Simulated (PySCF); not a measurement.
**XPS shifts beside NMR shieldings**

Species: C6H12OSi.
Structure used (PBE0-D3(BJ)/def2-SVP), in Å, numbered top down from 1:
```
atom  x, y, z in Å
C1    -3.5827   -1.1422   -0.6984
C2    -2.7996   -0.9105    0.3590
O3    -1.5531   -0.4043    0.3479
Si4   -0.6464    0.0543   -1.0006
C5     0.9910    0.6586   -0.3424
C6     2.0957    0.7541   -1.4295
C7     2.6561   -0.5925   -0.9335
C8     1.8395   -0.4315    0.3625
H9    -3.2676   -0.9306   -1.7241
H10   -4.5796   -1.5580   -0.5481
H11   -3.1395   -1.1296    1.3778
H12   -0.4711   -1.1310   -1.8974
H13   -1.3696    1.1249   -1.7531
H14    0.8105    1.5765    0.2409
H15    2.7829    1.5913   -1.2335
H16    1.7869    0.8155   -2.4867
H17    2.2952   -1.4347   -1.5434
H18    3.7484   -0.6826   -0.8386
H19    2.4389   -0.0049    1.1815
H20    1.3172   -1.3186    0.7538
```

Binding energies: delta-SCF UKS SCAN, pcX-2 on the ionised atom, pcseg-1 elsewhere, spin-free X2C (PySCF 2.14.0). Shieldings: GIAO PBE0/pcSseg-1, non-relativistic, same geometry.

```json
{"atom": "C1", "C 1s (eV)": "289.82"}
{"atom": "C2", "C 1s (eV)": "292.07"}
{"atom": "C5", "C 1s (eV)": "290.08"}
{"atom": "C6", "C 1s (eV)": "290.59"}
{"atom": "C7", "C 1s (eV)": "290.51"}
```

Task: What are the absolute isotropic shieldings of these atoms?

Result: 
| atom | environment | C 1s (eV) | isotropic shielding (ppm) |
| --- | --- | --- | --- |
| C1 | terminal =CH2 carbon | 289.82 | 90.2 |
| C5 | sp3 carbon bound to silicon | 290.08 | 167.4 |
| C7 | four-membered-ring carbon | 290.51 | 162.2 |
| C6 | four-membered-ring carbon | 290.59 | 163.3 |
| C2 | vinylic carbon bearing oxygen | 292.07 | 25.9 |

Task: Among the listed atoms, is the one with the highest binding energy also the least shielded?

Result: Yes: C2 has both (292.07 eV, 25.9 ppm).

By binding energy: C1 < C5 < C7 < C6 < C2. By shielding: C2 < C1 < C7 < C6 < C5.

Of atoms equivalent by bonding only the ionised one is listed; its partners' own values can differ in this conformer. Spin contamination (⟨S²⟩ against 0.75 for a pure doublet) is marked for C 1s of C2 (0.86), which makes this value less certain. Geometry: PBE0-D3(BJ)/def2-SVP, one conformer, isolated molecule.

Of two timed runs behind this (inputs of 20 atoms), the shorter needed 56 s of wall time and the longer 3.8 min, on one thread of Arm Neoverse N1. Among them: PBE0/pcSseg-1 NMR shielding, 56 s. The hosts were shared with other jobs, which can slow a run.
